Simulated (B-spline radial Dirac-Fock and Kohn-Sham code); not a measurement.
Form factor and incoherent scattering function of Fr⁴⁴⁺

System: the Fr⁴⁴⁺ ion in the configuration [Kr] 4d7.

The run's input, task.json:

```json
{"items": [{
  "Z": 87,
  "q": 44,
  "cfg": [[1, 0, 2], [2, 0, 2], [2, 1, 6], [3, 0, 2], [3, 1, 6], [3, 2, 10], [4, 0, 2], [4, 1, 6], [4, 2, 7]],
  "A": 223,
  "rrms": 5.6951,
  "do": ["scatter"],
  "s": [0.0, 0.05, 0.1, 0.15, 0.2, 0.25, 0.3, 0.35, 0.4, 0.45, 0.5, 0.6, 0.7, 0.8, 0.9, 1.0, 1.1, 1.2, 1.4, 1.6, 1.8, 2.0, 2.5, 3.0, 3.5, 4.0, 5.0, 6.0],
  "pz": [0, 0.1, 0.15, 0.21, 0.31, 0.45, 0.65, 0.94, 1.4, 2.0, 2.9, 4.2, 6.1, 8.9, 13.0, 19.0, 27.0, 39.0, 57.0, 83.0, 120.0],
  "hv_scatter": [2000, 8047.8, 10000, 20000, 30000, 50000, 500000, 1000000]
}]}
```

Command: `python xray_run.py task.json out`

The computed values come from a radial atomic solver: Dirac-Fock orbitals of the configuration average with a finite nucleus. f₀ is the Fourier transform of the spherical electron density, S the Waller-Hartree incoherent function, and s = sin θ/λ. The electron scattering factor follows from the Mott-Bethe formula f_e = 0.023934 Å⁻¹·(Z − f₀)/s².

```
s (Å⁻¹)      f₀       S  f_e (Å)
      0  43.000   0.000        –
   0.05  42.955   0.038  421.674
    0.1  42.819   0.153  105.744
   0.15  42.594   0.342   47.236
    0.2  42.282   0.602   26.757
   0.25  41.887   0.929   17.276
    0.3  41.412   1.319   12.123
   0.35  40.863   1.765    9.014
    0.4  40.244   2.260    6.994
   0.45  39.561   2.799    5.607
    0.5  38.821   3.375    4.612
    0.6  37.198   4.609    3.311
    0.7  35.429   5.912    2.519
    0.8  33.572   7.242    1.998
    0.9  31.680   8.565    1.635
      1  29.803   9.860    1.369
    1.1  27.982  11.114    1.167
    1.2  26.250  12.320    1.010
    1.4  23.142  14.589    0.780
    1.6  20.568  16.678    0.621
    1.8  18.509  18.594    0.506
      2  16.877  20.336    0.420
    2.5  13.937  23.937    0.280
      3  11.648  26.661    0.200
    3.5   9.608  28.835    0.151
      4   7.904  30.654    0.118
      5   5.761  33.522    0.078
      6   4.770  35.633    0.055
```

f₀ starts at the number of electrons, 43, and has fallen to half at s ≈ 1.53 Å⁻¹. The sum of ⟨r²⟩ over the electrons is 2.469 bohr². For an ion f_e diverges as s goes to zero, because of the net charge.
